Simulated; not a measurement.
The numbers below are computed, except where a source is named.
Species: Md2+. Configuration: [Rn] 5f13.

Code: a radial shooting solver on a logarithmic mesh with Libxc functionals. Model: scalar-relativistic Kohn-Sham, r2SCAN, spin-unpolarised, spherical densities, finite nucleus; meta-GGA in the generalised Kohn-Sham scheme; Fermi nuclear charge, rms radius 5.89 fm (estimated from 0.836 A^(1/3) + 0.57 fm).

Energy parts (Ry):
| part | energy |
|---|---|
| total | -71224.0078 |
| kinetic | 87518.0346 |
| electron-nucleus | -183684.9496 |
| Hartree | 26064.3306 |
| exchange-correlation | -1121.4233 |

Orbitals (lengths in bohr, moments of r in powers of bohr; r(max) is where P^2 peaks; r(90%) holds 90 % of the orbital's charge):
| orbital | occ. | eigenvalue (Ry) | <r^4> | <r^2> | r(max) | r(90%) |
|---|---|---|---|---|---|---|
| 1s | 2 | -10758.65 | 1.171e-07 | 0.0001988 | 0.006774 | 0.0221 |
| 2s | 2 | -2091.282 | 0.00001525 | 0.002930 | 0.04153 | 0.0777 |
| 2p | 6 | -1672.962 | 0.00001548 | 0.002775 | 0.03659 | 0.0779 |
| 3s | 2 | -545.1826 | 0.0005355 | 0.01881 | 0.1184 | 0.188 |
| 3p | 6 | -431.1698 | 0.0006938 | 0.02104 | 0.1236 | 0.202 |
| 3d | 10 | -345.9934 | 0.0005453 | 0.01771 | 0.1017 | 0.190 |
| 4s | 2 | -147.4496 | 0.01032 | 0.08510 | 0.2626 | 0.392 |
| 4p | 6 | -110.2648 | 0.01511 | 0.1021 | 0.2852 | 0.432 |
| 4d | 10 | -77.63769 | 0.01857 | 0.1104 | 0.2877 | 0.457 |
| 4f | 14 | -44.90557 | 0.01871 | 0.1041 | 0.2462 | 0.459 |
| 5s | 2 | -34.81754 | 0.1688 | 0.3480 | 0.5345 | 0.785 |
| 5p | 6 | -22.93836 | 0.2875 | 0.4498 | 0.5988 | 0.898 |
| 5d | 10 | -11.69724 | 0.5522 | 0.6055 | 0.6659 | 1.06 |
| 6s | 2 | -5.73324 | 4.207 | 1.704 | 1.122 | 1.76 |
| 6p | 6 | -3.01152 | 11.60 | 2.770 | 1.373 | 2.27 |
| 5f | 13 | -1.49203 | 4.526 | 1.420 | 0.8026 | 1.73 |

The highest occupied level is 5f at -20.300 eV. Summed over all electrons, <r^2> = 51.65 bohr^2, which gives a Langevin (diamagnetic) susceptibility term of -40.9 x 10^-6 cm^3/mol. For comparison, the ionisation energy in NIST's Atomic Spectra Database is 24.3 eV (semi-empirical). In exact Kohn-Sham theory the highest level is minus the ionisation energy, but local and semilocal functionals leave it too shallow, through self-interaction and a potential that decays too fast; potentials with the right tail come closer. The electron density at the nucleus is 1.495e+07 e/bohr^3 (large components only). The density falls to 0.001 e/bohr^3 at r = 3.44 bohr.

Beside tabulated values, note that spin-unpolarised runs miss the spin-polarisation part of the exchange energy of open shells, and scalar-relativistic runs lack spin-orbit coupling.

Run time: the run behind this took 0.16 s (wall time) on one thread (processor not recorded).
